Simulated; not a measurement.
The same redistribution along the group F, Cl, Br.

Computed with an electronic-structure code on PBE0-D4/def2-TZVP structures; ΔE is electronic, products minus reactants. CBS: MP2 limit from def2 TZ/QZ plus the TZ coupled-cluster correction, frozen cores. DFT in def2-TZVPP. def2 core potentials past Kr. For Br, In outer-core shells are correlated without core-valence functions, which leaves a few kJ/mol of doubt a bond. Scalar relativity is left out up to krypton. Each species was taken in one conformer, which may not be the lowest.

```csv
reaction,MP2/CBS(def2) (kJ/mol),B2PLYP (kJ/mol),r2SCAN-D4 (kJ/mol),ωB97M-V (kJ/mol),CCSD(T)/CBS(def2) (kJ/mol)
`CO[SiH](F)O[SiH3]` + `[NH2][In]([SH])[O][SiH3]` → `CO[SiH](N)F` + `[SiH3][O][In]([SH])[O][SiH3]`,33,35,33,32,33
`CO[SiH](Cl)O[SiH3]` + `[NH2][In]([SH])[O][SiH3]` → `CO[SiH](N)Cl` + `[SiH3][O][In]([SH])[O][SiH3]`,33,34,33,32,33
`CO[SiH](Br)O[SiH3]` + `[NH2][In]([SH])[O][SiH3]` → `CO[SiH](N)Br` + `[SiH3][O][In]([SH])[O][SiH3]`,33,33,32,31,32
```

Largest T1 diagnostic: 0.015, for `[SiH3][O][In]([SH])[O][SiH3]`.

Wall-clock times of runs on species here: PBE0-D4/def2-TZVP vibrational analysis (2 runs), 87 s to 2.7 min each. They ran on 4 threads of Arm Neoverse V1 (where recorded). Some shared hosts; development build.
